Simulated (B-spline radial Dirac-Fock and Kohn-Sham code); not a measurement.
**Elastic and transport cross sections of actinium for positrons**

Method: relativistic (Dirac) partial waves in the static field of the Dirac-Fock atom, without polarisation or absorption potentials. Computed with a B-spline atomic structure program. Below a few hundred eV the neglected polarisation potential matters, most of all at small angles. σ_tr1 and σ_tr2 weight the cross section with 1 − P₁ and 1 − P₂ of cos θ; "backward" is the share scattered beyond 90°.

```tsv
energy (eV)	σ (a₀²)	σ_tr1 (a₀²)	σ_tr2 (a₀²)	σ/σ_tr1	backward (%)
191	32.0	4.08	7.25	7.84	3.4
291	27.0	2.93	5.29	9.22	2.8
387	23.9	2.32	4.24	10.3	2.4
507	21.3	1.85	3.41	11.5	2.1
600	19.7	1.60	2.97	12.3	2.0
693	18.5	1.42	2.64	13.1	1.8
858	16.8	1.17	2.21	14.3	1.7
925	16.2	1.10	2.07	14.8	1.6
1290	13.8	0.807	1.55	17.1	1.3
1450	13.0	0.723	1.39	18.0	1.2
3390	8.39	0.312	0.623	26.9	0.76
4070	?	?	?	?	?
4960	6.81	0.209	0.425	32.5	0.60
6920	5.64	0.145	0.301	38.8	0.48
9380	4.72	0.103	0.217	46.0	0.37
16700	3.34	0.0507	0.111	65.8	0.23
```

Problem. Fill in the row for 4.07 keV.

Solution. σ = 7.60 a₀², σ_tr1 = 0.258 a₀², σ_tr2 = 0.519 a₀², σ/σ_tr1 = 29.4, backward 0.68 %. The ratio σ/σ_tr1 is roughly the number of elastic collisions that randomise the direction.
